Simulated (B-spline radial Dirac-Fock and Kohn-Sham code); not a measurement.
These are calculated numbers from a radial B-spline solver; the model is configuration-average Dirac-Fock orbitals.

Q: This computed X-ray form factor belongs to an atom or ion in its tabulated ground configuration. Which?

```tsv
sin θ/λ (Å⁻¹)	f₀
0.04	72.771
0.06	72.487
0.09	71.857
0.18	68.671
0.3	62.339
0.38	57.588
0.48	51.792
1.23	25.687
2.5	13.056
```

A: Po¹¹⁺, with 73 electrons in [Xe] 4f14 5d5. f₀ tends to the number of electrons as s goes to zero, which the first rows give only roughly, and the rate of fall reflects the nuclear charge, 84.

Q: This computed X-ray form factor belongs to an atom or ion in its tabulated ground configuration. Which?

```csv
sin θ/λ (Å⁻¹),f₀
0.1,69.918
0.15,68.616
0.2,66.883
0.3,62.442
0.4,57.282
0.5,52.020
0.7,42.642
1,32.357
4,7.662
```

A: Rn¹⁵⁺, with 71 electrons in [Xe] 4f14 5d3. f₀ tends to the number of electrons as s goes to zero, which the first rows give only roughly, and the rate of fall reflects the nuclear charge, 86.

Q: This computed X-ray form factor belongs to an atom or ion in its tabulated ground configuration. Which?

| sin θ/λ (Å⁻¹) | f₀ |
| --- | --- |
| 0.08 | 14.982 |
| 0.19 | 14.901 |
| 0.48 | 14.389 |
| 0.61 | 14.036 |
| 0.76 | 13.552 |
| 2.39 | 7.609 |
| 3.01 | 6.312 |
| 3.78 | 5.195 |
| 4.75 | 4.047 |

A: Sm⁴⁷⁺, with 15 electrons in [Ne] 3s2 3p3. f₀ tends to the number of electrons as s goes to zero, which the first rows give only roughly, and the rate of fall reflects the nuclear charge, 62.
